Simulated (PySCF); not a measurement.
## Correlation energy of U(68+) (uranium, charge +68)

[Ar] 3d6, high-spin 5D determinant. All numbers are calculated (PySCF 2.14, the spin-free X2C one-electron Hamiltonian (Gaussian nucleus), in an even-tempered Gaussian basis (17 s from 21 bohr⁻², ratio 2.5; 13 p from 28 bohr⁻², ratio 2.5; 7 d from 28 bohr⁻², ratio 2.5; 4 f from 100 bohr⁻², ratio 2.7; 3 g from 160 bohr⁻², ratio 2.7)). Frozen: [Ne]; 14 electrons correlated; the 27 highest virtual orbitals of each spin left out.

```tsv
level	correlation energy (mhartree)
CCSD	-571.58
(T)	-0.34
CCSD(T)	-571.92
```

Diagnostics: T1 = 7.1e-05, D1 = 0.0002, largest double amplitude 0.012.

Is a single reference adequate?

Yes, within this model without spin-orbit coupling: T1 lies below 0.03 and no double amplitude reaches 0.07.

At this charge the one-electron X2C treatment keeps the bare 1/r₁₂, with no two-electron picture change or Breit term. The effect here is smaller than on the frozen 1s shell; and a scalar Hamiltonian misses the large spin-orbit splitting of the p shells.

Spin-orbit coupling is strong in this species, so the high-spin LS determinant is a model state.

Cost: the PySCF run behind this took 3.3 min on one thread of Arm Neoverse V2. The host was shared with other jobs, which can slow a run. Work shared with other runs, such as the integrals, isn't counted.
